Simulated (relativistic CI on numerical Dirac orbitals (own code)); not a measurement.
**Sensitivity of the levels of Ra⁶⁷⁺ to α and to the nuclear radius**

Computed by Dirac-Coulomb-Breit CI, separate exchange-only KLI orbitals for each configuration, derivatives by finite differences, unscaled Slater integrals, QED left out (own radial code, finite nucleus).

Configuration list (outside the closed core [Ne]): 3s2 3p6 3d3, 3s2 3p5 3d4, 3s 3p6 3d4, 3p6 3d5, 3s2 3p6 3d2 4s, 3s2 3p6 3d2 4p, 3s2 3p6 3d2 4d, 3s2 3p5 3d3 4s. Levels of other configurations are missing.

With x = (α/α₀)² − 1 an excitation energy changes as ω = ω₀ + qx; K = 2q/ω₀ is the relative enhancement. Terms are leading LS components, so labels can repeat. The field-shift factor is F = δν/δ⟨r²⟩ for the transition from the lowest level.

Lowest level 3s2 3p6 3d3 2D_3/2.

| Level | ω₀ (cm⁻¹) | q (cm⁻¹) | F (GHz/fm²) |
| --- | --- | --- | --- |
| 3s2 3p6 3d3 4F_5/2 | 1254595 | 1.384e+06 | 74.6 |
| 3s2 3p6 3d3 4P_3/2 | 1317116 | 1.382e+06 | 74.5 |
| 3s2 3p6 3d3 2H_9/2 | 1345683 | 1.358e+06 | 75.7 |
| 3s2 3p6 3d3 2G_7/2 | 1357065 | 1.374e+06 | 75.1 |
| 3s2 3p6 3d3 4P_1/2 | 1373599 | 1.38e+06 | 73.8 |
| 3s2 3p6 3d3 2D_5/2 | 1630072 | 1.406e+06 | 77.6 |
| 3s2 3p6 3d3 4F_7/2 | 2594646 | 2.761e+06 | 150 |
| 3s2 3p6 3d3 4F_9/2 | 2641928 | 2.755e+06 | 151 |
| 3s2 3p6 3d3 4P_3/2 | 2704426 | 2.775e+06 | 149 |
| 3s2 3p6 3d3 2H_11/2 | 2732245 | 2.74e+06 | 152 |
| 3s2 3p6 3d3 2P_1/2 | 2734909 | 2.773e+06 | 149 |
| 3s2 3p6 3d3 4P_5/2 | 2740409 | 2.762e+06 | 147 |
| 3s2 3p6 3d3 2F_7/2 | 2835555 | 2.754e+06 | 150 |
| 3s2 3p6 3d3 2F_5/2 | 2845606 | 2.779e+06 | 149 |
| 3s2 3p5 3d4 4D°_3/2 | 2940294 | 266200 | 77.3 |
| 3s2 3p6 3d3 2D_3/2 | 3067357 | 2.791e+06 | 154 |
| 3s2 3p6 3d3 2G_9/2 | 3988789 | 4.147e+06 | 225 |
| 3s2 3p5 3d4 4D°_5/2 | 4128886 | 1.645e+06 | 151 |
| 3s2 3p6 3d3 2P_3/2 | 4137726 | 4.16e+06 | 224 |
| 3s2 3p5 3d4 4P°_1/2 | 4209009 | 1.645e+06 | 148 |
| 3s2 3p5 3d4 2D°_3/2 | 4218699 | 1.636e+06 | 151 |
| 3s2 3p5 3d4 4F°_9/2 | 4231944 | 1.621e+06 | 152 |
| 3s2 3p5 3d4 2F°_7/2 | 4237678 | 1.633e+06 | 152 |

At this charge energies of transitions that change n are usually good to better than 1 %, and those within a shell (Δn = 0) to a few per cent.

Task: Which transition from the lowest level has the largest |K|?

Result: 3s2 3p6 3d3 4F_5/2 at 1254595 cm⁻¹, K = 2.21.
